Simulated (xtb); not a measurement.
xtb input:

```bash
xtb mol.xyz --gfn 1 --sp --chrg -1 --uhf 0
```
mol.xyz:
```
9

C     -1.57134258    -0.10320247     0.09732003
C     -0.29556389    -0.64765176    -0.47487173
C      0.93663436    -0.10155905    -0.18602622
O      1.23429987     0.88461565     0.55435240
H     -2.12889433    -0.82710984     0.71594699
H     -1.32489634     0.74824106     0.73774572
H     -2.28544814     0.25575555    -0.66347399
H     -0.33558096    -1.50429711    -1.14280908
H      1.78205344    -0.63503520    -0.70076135
```

Q: Which total energy does the run end on?

A: -13.92606 Eh (GFN1-xTB).

It need not be the lowest isomer of its formula. Whether it binds its extra electron was not tested at this geometry.
